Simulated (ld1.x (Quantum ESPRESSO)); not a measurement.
**PBE ultrasoft dataset for iridium, scalar-relativistic all-electron reference.**

ld1.x (Quantum ESPRESSO) 7.5 input, shortened:

```
&input
   title='Ir', zed=77., rel=1, dft='PBE', iswitch=3,
   config='[Xe] 4f14 5d7 5f-2 6s2 6p0'
 /
 &inputp
   pseudotype=3, tm=.true., lloc=3,
   nlcc=.true., rcore=1.80,
   which_augfun='PSQ', rmatch_augfun_nc=.true.
 /
7
6S  1  0   2.00   0.00  1.60  2.10  0.0
6S  1  0   0.00   0.40  1.60  2.10  0.0
6P  2  1   0.00   0.00  3.70  4.00  0.0
6P  2  1   0.00   3.40  3.70  4.00  0.0
5D  3  2   7.00   0.00  1.30  1.75  0.0
5D  3  2   0.00   0.55  1.30  1.75  0.0
5F  4  3  -2.00  -0.15  4.45  4.45  0.0
 &test
   configts(1)='5d7 6s2 6p0'
 /
```

All-electron outer shells of the reference configuration (PBE, scalar-relativistic, ld1.x):

```csv
shell,level (eV),outermost node (bohr),outermost maximum (bohr)
4f,-62.19,–,0.39
5p,-54.70,0.54,1.01
5d,-7.15,0.59,1.29
6s,-6.33,1.17,2.38
6p,-1.22,1.39,3.47
```

(1) Does the generator finish with these settings?

Results:

(1) No. ld1.x (Quantum ESPRESSO) 7.5 stopped with "chargeps: negative rho": the pseudo-density turned negative during the self-consistent test, most likely because a state had been found with a wrong node count and its wave set to zero before. Before that it printed "Warning: n=1, l=0 expected 0 nodes, found 1".

Cost: the run behind this lasted 0.57 s of wall time on one thread (processor not recorded).
